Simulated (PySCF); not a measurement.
ClMg, doublet, at a GFN2-xTB geometry (such geometries of metal compounds can be far from the true shape) (the spin is typed, not shown lowest), with bond 2-1 at 1.6 times its length.

The PySCF input:
```python
from pyscf import gto, scf, dft

mol = gto.M(
    atom='''
Mg   -0.000000   -0.000000   -1.267847
Cl    0.000000    0.000000    2.192629
''',
    basis='6-31g*',
    charge=0,
    spin=1,
    verbose=4,
)

mf = dft.UKS(mol)
mf.xc = 'pbe'
mf.kernel()
mf.analyze()
```

Problem. What is the computed dipole moment (PBE/6-31G* in PySCF)?

Solution. 7.18 D

Problem. Predict the HOMO energy from PBE/6-31G*.

Solution. -5.45 eV

Problem. Predict the nuclear repulsion energy from PBE/6-31G*.

Solution. 31.1958 Eh

Problem. What is the computed <S^2> (PBE/6-31G*)?

Solution. 0.756

Problem. What total energy does PBE/6-31G* give?

Solution. -17956.9415 eV

These values belong to the state on which the SCF converged, which isn't shown to be the lowest.
